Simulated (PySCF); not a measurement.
# Exercise with solution: chemical shift, span and skew from a shielding tensor

Al(Cl)2(Me)(OMe2) (C3H9AlCl2O), SMILES COC.[CH3][Al]([Cl])[Cl] (of its parts, which are bonded in the computed structure), neutral, multiplicity 1. Atoms are numbered in the order given.

```xyz
16

Al    -0.5154    -0.3675     0.0000
Cl    -1.2188     0.5612    -1.8102
Cl    -1.2188     0.5612     1.8102
C     -0.2801    -2.3083     0.0000
H      0.2701    -2.6603    -0.8983
H     -1.2622    -2.8257     0.0000
H      0.2701    -2.6603     0.8983
C      2.1415     0.2853     1.2077
O      1.3613     0.3207     0.0000
C      2.1415     0.2853    -1.2077
H      2.8508     1.1378     1.2080
H      1.4273     0.3875     2.0447
H      2.6976    -0.6734     1.2809
H      2.6976    -0.6734    -1.2809
H      2.8508     1.1378    -1.2080
H      1.4273     0.3875    -2.0447
```
Charge 0, spin multiplicity 1.

Coordinates come from a PBE-D3(BJ)/def2-SVP optimisation.

GIAO shieldings from KT2/pcSseg-1 (PySCF), non-relativistic, no solvent. The symmetric part of the tensor of C8 has the principal values 87.1, 90.1, 179.4 ppm. The same nucleus in TMS has σ = 185.1 ppm at this level (PySCF, at its B3LYP-D3(BJ)/def2-TZVP geometry). Without spin–orbit terms, shifts of atoms bonded to Cl or Br come out too high.

Task: Work out the isotropic shielding, the ¹³C shift against TMS, the span and the skew.

Result: 
σ(iso) = (σ11 + σ22 + σ33)/3 = 118.9 ppm. δ = σ(ref) − σ(iso) = 185.1 − (118.9) = 66.2 ppm.
Span Ω = σ33 − σ11 = 92.3 ppm. Skew κ = 3(σ(iso) − σ22)/Ω = 0.93. Tumbling in solution averages the tensor to δ; in a static solid the shielding alone would spread this spin-1/2 line over Ω.
